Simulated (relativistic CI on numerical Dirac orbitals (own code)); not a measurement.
**Md87+: sensitivity of the levels to the model**

Base calculation: Dirac-Coulomb-Breit CI, KLI orbitals optimised for each configuration, model QED (radiative potential, 1s self-energy scaled to tabulated hydrogen-like ionisation energies), unscaled Slater integrals.

Configuration list (outside the closed core [Ne]): 3s²3p², 3s²3p3d, 3s3p³, 3s²3d², 3p⁴, 3s3p²3d, 3p²3d², 3s3p3d², 3p³3d, 3s²3d4s, 3s²3d4p, 3s²3p4s, 3s3p3d4s, 3s²3p4p, 3p³4s, 3s3p3d4p. Levels of other configurations are missing.

Variants: (1) P86 correlation estimate; (2) QED terms removed. Shifts of the energy above 3s²3p² ³P0, in eV, for the lowest level and the first level of each name with at least 55 % of one term (blank where a level changes its place among those of its configuration and J or its character, or is not in the variant):

| Level | Base | Δ(1) | Δ(2) |
| --- | --- | --- | --- |
| 3s²3p² ³P0 | 0.00 | 0.00 | 0.00 |
| 3s²3p² ³P1 | 1680.06 | 0.00 | +0.05 |
| 3s²3p² ¹D2 | 1692.47 | 0.00 | +0.07 |
| 3s²3p3d ³F°2 | 2005.60 | +0.17 | +4.45 |
| 3s²3p² ³P2 | 3385.87 | 0.00 | +0.27 |
| 3s²3p² ¹S0 | 3416.21 | 0.00 | +0.30 |
| 3s3p³ ³D°3 | 3659.83 | +0.09 | +13.50 |
| 3s3p³ ³P°0 | 3670.26 | +0.11 | +11.57 |
| 3s²3p3d ³P°0 | 3762.98 | +0.15 | +6.78 |
| 3s3p²3d ⁵D0 | 3945.74 | +0.25 | +18.06 |
| 3s²3p3d ³F°4 | 4047.63 | +0.17 | +3.52 |
| 3s²3p3d ³D°3 | 4092.39 | +0.17 | +3.64 |
| 3s²3p3d ¹P°1 | 4109.81 | +0.17 |  |
| 3s3p²3d ³G5 | 4319.47 | +0.25 | +17.25 |

At this charge energies of transitions that change n are usually good to better than 1 %, and those within a shell (Δn = 0) to a few per cent.

Ionisation energy from the two ground configurations alone: base 14562.5 eV; QED terms removed 14566 eV. The NIST ASD value (theoretical) is 14560 eV.

LS names give the leading component of a level, which can be under half, so a name can repeat, a term be missing and a line seem to break the LS rules.

Cost: 3 timed runs behind this took 0.4 to 0.76 s of wall time each, on one thread (processor not recorded).
